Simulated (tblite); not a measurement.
Species: C6H12OP2.
Structure used (GFN2-xTB), in Å, numbered top down from 1:
```xyz
21
C6H12OP2 angstrom
C      3.318   -0.253    0.680
O      2.063    0.374    0.750
C      1.762    1.139   -0.385
P      1.459    0.098   -1.948
P     -0.210   -1.011   -1.602
C     -0.881   -0.514    0.077
C     -2.131   -1.317    0.480
C     -3.001   -0.079    0.228
C     -1.737    0.772    0.045
H      3.369   -0.938   -0.176
H      3.439   -0.814    1.604
H      4.122    0.487    0.587
H      2.581    1.835   -0.614
H      0.867    1.719   -0.148
H     -0.083   -0.515    0.820
H     -2.359   -2.180   -0.143
H     -2.114   -1.631    1.522
H     -3.597   -0.154   -0.679
H     -3.647    0.216    1.052
H     -1.535    1.435    0.884
H     -1.696    1.350   -0.879
```

Computed with GFN2-xTB (tblite): harmonic, unscaled wavenumbers at the GFN2-xTB geometry, gas phase. Errors from tens to a few hundred cm⁻¹ against measured bands are possible. One conformer, not necessarily the lowest.

Harmonic wavenumbers (cm⁻¹): 30.3, 53.4, 56.9, 85.3, 112.3, 142.9, 172.3, 204.9, 284.7, 300.3, 355.6, 437.9, 620.0, 630.6, 683.9, 729.6, 811.0, 826.7, 841.9, 955.3, 994.2, 998.3, 1036.8, 1043.9, 1059.0, 1088.6, 1092.3, 1127.7, 1131.1, 1171.8, 1183.8, 1203.8, 1223.6, 1235.7, 1246.3, 1258.1, 1262.7, 1263.3, 1404.5, 1431.7, 1463.5, 1468.4, 1470.8, 1480.7, 1490.2, 2867.2, 2893.6, 2922.3, 2962.0, 2964.3, 2969.2, 2994.0, 2997.9, 3008.9, 3016.7, 3018.8, 3030.8.

A = 1869, B = 733.6, C = 635.4 MHz; mass 162.036 u (most abundant isotopes); point group C1, symmetry number 1.

Question: Zero-point energy?

Answer: Half the sum of the wavenumbers: 37406 cm⁻¹ = 447.47 kJ/mol.

Question: Give the ideal-gas entropy at 298.15 K and 1 bar in the rigid-rotor, harmonic-oscillator model (classical rotation).

Answer: Translation 172.31, rotation 126.74, vibration 156.47: S = 455.5 J/(mol K).

Question: And Cp and H(298.15 K) − H(0)?

Answer: Cp = 170.36 J/(mol K), of which vibrations give 137.11 (their classical limit is 57 R = 473.9); H(298.15 K) − H(0) = 32.27 kJ/mol without the zero-point energy, 22.35 from vibrations.

Question: How do the functions run with temperature in this model?

Answer: 
| T (K) | S (J/(mol K)) | Cp (J/(mol K)) | H − H(0) (kJ/mol) | G − H(0) (kJ/mol) | ln q(vib) |
| --- | --- | --- | --- | --- | --- |
| 150 | 362.3 | 111.1 | 11.68 | -42.67 | 5.00 |
| 250 | 427.5 | 148.8 | 24.59 | -82.28 | 8.32 |
| 400 | 512.1 | 216.8 | 52.01 | -152.84 | 12.81 |
| 600 | 615.0 | 291.1 | 103.25 | -265.75 | 18.51 |
| 900 | 747.7 | 362.2 | 202.17 | -470.77 | 26.53 |

q(vib) and H(0) count from the zero-point level.

Question: Blend soft modes into free rotors: weight 1/[1 + (100 cm⁻¹/ν̃)⁴] for the oscillator and the rest for a rotor with moment μB/(μ + B), μ = h/(8π²ν), B = 10⁻⁴⁴ kg m². What vibrational entropy results?

Answer: 137.07 J/(mol K) in place of 156.47, which changes −T·S at 298.15 K by +5.78 kJ/mol.

Question: What must be added to the electronic energy to get the Gibbs energy at 298.15 K and 1 bar?

Answer: ZPE + [H(298.15 K) − H(0)] − T·S = 447.47 + 32.27 − 135.81 = 343.93 kJ/mol.

Hindered rotation and anharmonicity are outside this model. Other conformers, if any are populated, would add a mixing term that is left out. The structure is chiral; the term R ln 2 for an equal mix with its mirror image is left out.

Hardware: one thread, Arm Neoverse V1 (aarch64), shared host with 32 logical CPUs at a one-minute load of 11. Cost: 1.1 s wall. This covers the Hessian and the dipole derivatives.
